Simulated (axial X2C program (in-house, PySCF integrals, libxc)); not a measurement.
## How the levels of FmSH⁺ (f11 s1 orbitals) move with the bond length

Calculated with an axial X2C code built on PySCF integrals: two-component X2C with atomic mean-field Coulomb and Gaunt terms, basis Fm dyall-v3z, S dyall-v3z, H dyall-v3z (cores contracted in-house). Orbitals come from Hartree–Fock averaged over the configuration Fm f11 s1; CI then distributes these electrons over the f, s shells of Fm.

At Fm–S–H held linear, bonds 2.407 and 1.340 Å (the second held):

| Ω | energy (cm⁻¹) | g∥ | configuration |
| --- | --- | --- | --- |
| 3 | 0 | 7.40 | 100% f11 s1 |
| 4 | 8 | 9.94 | 100% f11 s1 |
| 2 | 40 | 4.89 | 100% f11 s1 |
| 1 | 88 | 2.43 | 100% f11 s1 |
| 5 | 97 | 12.47 | 100% f11 s1 |
| 0 | 109 | 0.00 | 100% f11 s1 |
| 6 | 270 | 14.93 | 100% f11 s1 |
| 8 | 434 | 19.84 | 100% f11 s1 |
| 7 | 452 | 17.34 | 100% f11 s1 |
| 3 | 1696 | 6.87 | 100% f11 s1 |
| 2 | 1702 | 4.60 | 100% f11 s1 |
| 1 | 1731 | 2.30 | 100% f11 s1 |
| 0 | 1744 | 0.00 | 100% f11 s1 |
| 4 | 1751 | 9.13 | 100% f11 s1 |

g∥ is the magnitude of 2⟨Lz + ge Sz⟩ for the +Ω component. The lowest 14 levels at most are listed.

At Fm–S–H held linear, bonds 2.239 and 1.340 Å (the second held):

```json
{"Ω": "4", "energy (cm⁻¹)": "0", "g∥": "9.94", "configuration": "100% f11 s1"}
{"Ω": "3", "energy (cm⁻¹)": "27", "g∥": "7.36", "configuration": "100% f11 s1"}
{"Ω": "5", "energy (cm⁻¹)": "104", "g∥": "12.50", "configuration": "100% f11 s1"}
{"Ω": "2", "energy (cm⁻¹)": "130", "g∥": "4.83", "configuration": "100% f11 s1"}
{"Ω": "1", "energy (cm⁻¹)": "238", "g∥": "2.38", "configuration": "100% f11 s1"}
{"Ω": "0", "energy (cm⁻¹)": "284", "g∥": "0.00", "configuration": "100% f11 s1"}
{"Ω": "6", "energy (cm⁻¹)": "342", "g∥": "14.95", "configuration": "100% f11 s1"}
{"Ω": "8", "energy (cm⁻¹)": "353", "g∥": "19.84", "configuration": "100% f11 s1"}
{"Ω": "7", "energy (cm⁻¹)": "553", "g∥": "17.28", "configuration": "100% f11 s1"}
{"Ω": "3", "energy (cm⁻¹)": "1815", "g∥": "6.90", "configuration": "100% f11 s1"}
{"Ω": "4", "energy (cm⁻¹)": "1855", "g∥": "9.14", "configuration": "100% f11 s1"}
{"Ω": "2", "energy (cm⁻¹)": "1866", "g∥": "4.63", "configuration": "100% f11 s1"}
{"Ω": "1", "energy (cm⁻¹)": "1937", "g∥": "2.33", "configuration": "100% f11 s1"}
{"Ω": "0", "energy (cm⁻¹)": "1967", "g∥": "0.00", "configuration": "100% f11 s1"}
```

The lowest level lies 2239 cm⁻¹ above the lowest at the first distance.

(1) How does the gap from the lowest to the fifth level change between the two distances?

Dynamic correlation is missing, so gaps between terms are too wide and other configurations may lie lower; the lowest level listed is that of this model, not necessarily the ground state. At most 4 roots were kept for each Ω > 0 (twice that for Ω = 0) within 2.2 eV of the lowest, so higher up levels can be missing between those listed; levels with Ω > 0 are doubly degenerate and listed once, Ω = 0 levels singly. The molecule was held linear; bending was not examined. Hydrosulfides and their kin are strongly bent in nature, so this linear model does not describe the real molecule.

Answers

(1) From 97 to 238 cm⁻¹, a factor of 2.45.

Of two timed runs behind this (inputs of 3 atoms), the shorter took 3.1 s of wall time and the longer 5.1 s, on one thread of Arm Neoverse V1. The hosts were shared with other jobs.
